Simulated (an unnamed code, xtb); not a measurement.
PBE against PBE0 for SnCl4, multiplicity 1. Each level is taken at its own relaxed geometries (xtb for GFN2-xTB; the unnamed code for the rest; where no basis is named, def2-TZVP with def2 ECPs; DFT functionals carry a dispersion term only where D3 is named).

The structure compared is the lowest at PBE0 among those that both levels reach and that pass the checks made (modes over 15 cm⁻¹, clear bonding, no singlet with degenerate open orbitals and, where defined, T1 under 0.022 for singlets or 0.03 for open shells and <S²> within 0.1 of the pure value). Its geometry at PBE0:

```xyz
5

Cl    -1.7132    -0.7876    -1.2977
Sn     0.0000     0.0000     0.0000
Cl    -0.3926     2.1903     0.5361
Cl     1.9687    -0.1612    -1.1567
Cl     0.1370    -1.2415     1.9182
```
Charge 0, spin multiplicity 1.

```
quantity                               GFN2-xTB    PBE   PBE0  PBE − PBE0
-------------------------------------  --------  -----  -----  ----------
mean Cl–Sn bond (Å)                       2.317  2.316  2.289      +0.027
highest mode (cm⁻¹)                         320    380    404         -24
harmonic zero-point energy (kcal/mol)      2.39   2.87   3.06       -0.18
```

The ab initio and DFT runs are restricted. Only some starts were tried; other isomers or loose complexes may lie lower. Modes are matched by rank, not by symmetry. 

PBE0 is itself an approximate functional, so these are differences between two approximations. Differences are taken before rounding.
Bonds are judged by distance (1.2 times the sum of covalent radii, 1.32 for bridging hydrogen, 1.5 where pieces are held stiffly; atoms across a flat four-ring of two O, N, S or halogen bridges, and doubly bridged s-block atoms, are not joined).
